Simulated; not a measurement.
The numbers below are computed, except where a source is named.
Ce3+, configuration [Xe] 4f1. Level of theory: scalar-relativistic Kohn-Sham, PBEsol, spin-polarised, spherical densities, finite nucleus; open shells are filled with parallel spins first (spin-orbit coupling, left out, can overturn this in heavy ions); Fermi nuclear charge, rms radius 4.8771 fm (a radial shooting solver on a logarithmic mesh with Libxc functionals).

Radial electron density D(r) = 4 pi r^2 rho(r):

| r (bohr) | D(r) (e/bohr) | spin D(r) |
|---|---|---|
| 0.001736 | 6.906 | 0.00000112 |
| 0.002297 | 10.74 | 0.00000173 |
| 0.003015 | 16.18 | 0.00000257 |
| 0.003989 | 23.99 | 0.00000371 |
| 0.005278 | 34.29 | 0.00000508 |
| 0.006928 | 46.37 | 0.00000635 |
| 0.009167 | 59.51 | 0.00000689 |
| 0.01213 | 70.59 | 0.00000526 |
| 0.01605 | 76.12 | -0.00000102 |
| 0.02106 | 74.43 | -0.0000157 |
| 0.02787 | 68.69 | -0.0000492 |
| 0.03688 | 67.96 | -0.000131 |
| 0.04879 | 79.66 | -0.000344 |
| 0.06405 | 96.06 | -0.000839 |
| 0.08474 | 98.34 | -0.00166 |
| 0.1121 | 81.72 | -0.00126 |
| 0.1484 | 73.78 | 0.00780 |
| 0.1947 | 84.72 | 0.0446 |
| 0.2577 | 77.73 | 0.148 |
| 0.3409 | 44.18 | 0.355 |
| 0.4475 | 31.17 | 0.639 |
| 0.5921 | 36.59 | 0.887 |
| 0.7834 | 26.72 | 0.923 |
| 1.036 | 13.00 | 0.741 |
| 1.361 | 8.718 | 0.462 |
| 1.8 | 5.759 | 0.195 |
| 2.382 | 2.068 | 0.0500 |
| 3.151 | 0.3336 | 0.00789 |
| 4.137 | 0.02307 | 0.000910 |
| 5.473 | 0.0004572 | 0.0000484 |

D(r) has 4 maxima, at r = 0.0171, 0.0758, 0.214, 0.592 bohr, and minima at 0.0330, 0.141, 0.433 bohr, inside which lie 1.96, 11.20, 28.96 electrons.

Timing: the calculation behind this took 0.29 s of wall time on one thread (processor not recorded).
